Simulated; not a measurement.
All-electron atom: Tm I in [Kr] 4d10 4f13 5s2 5p5.5 6s2 6p0.5 (fractional occupations, a model configuration). Method: scalar-relativistic Kohn-Sham, MS2 meta-GGA, spin-polarised, spherical densities, finite nucleus; open shells are filled with parallel spins first (spin-orbit coupling, left out, can overturn this in heavy ions); meta-GGA in the generalised Kohn-Sham scheme; Fermi nuclear charge, rms radius 5.2256 fm; computed with a radial shooting solver on a logarithmic mesh with Libxc functionals.

Normalised radial functions P(r) = r R(r), r in bohr:

```
   r/bohr * 5p up, o 4f down, + 6s down (the largest magnitude, 1.13, reaches the edge; | marks zero, & curves that meet)
 0.001178                             &
 0.001382                             &
 0.001622                             &+
 0.001903                             &+
 0.002233                             &+
 0.002621                             &+
 0.003076                             &+
 0.003609                             &+
 0.004236                             &+
 0.004971                             &+
 0.005833                             o&
 0.006845                             o&
 0.008033                             o&
 0.009427                             o&
  0.01106                             o&
  0.01298                             o+*
  0.01523                             o+*
  0.01788                             o+ *
  0.02098                             &  *
  0.02462                             &   *
  0.02889                             &    *
   0.0339                            +o    *
  0.03979                            +o    *
  0.04669                           + o    *
  0.05479                           + o    *
   0.0643                           + |o  *
  0.07546                            +|o*
  0.08855                             & o
   0.1039                          *  |+ o
   0.1219                        *    | + o
   0.1431                      *      | +   o
   0.1679                      *      |  +     o
   0.1971                       *     | +         o
   0.2313                           * |+             o
   0.2714                            +| *                o
   0.3185                          +  |      *              o
   0.3737                         +   |          *             o
   0.4386                          +  |          *               o
   0.5147                           + |       *                  o
    0.604                             |+*                       o
   0.7088                        *    |   +                   o
   0.8318                *            |     +              o
   0.9761          *                  |     +           o
    1.145       *                     |    +         o
    1.344       *                     | +         o
    1.577         *                 + |        o
    1.851             *         +     |      o
    2.172                  *+         |    o
    2.549                 +    *      |  o
    2.992               +         *   | o
    3.511               +           * |o
     4.12                 +          *|o
    4.835                   +         &
    5.673                      +      &
    6.658                         +   &
    7.813                           + &
    9.169                            +&
    10.76                             &
    12.63                             &
    14.82                             &
    17.39                             &
```

5p up: eigenvalue -30.261 eV, 3 radial nodes at r = 0.0863, 0.252, 0.635 bohr, <r> = 1.46 bohr, 90 % of the charge inside 2.14 bohr. 4f down: eigenvalue -5.677 eV, 0 radial nodes, <r> = 0.800 bohr, 90 % of the charge inside 1.40 bohr. 6s down: eigenvalue -4.801 eV, 5 radial nodes at r = 0.0241, 0.0955, 0.248, 0.577, 1.48 bohr, <r> = 3.75 bohr, 90 % of the charge inside 5.53 bohr.

Timing: the run behind this took 0.46 s of wall time on one thread (processor not recorded).
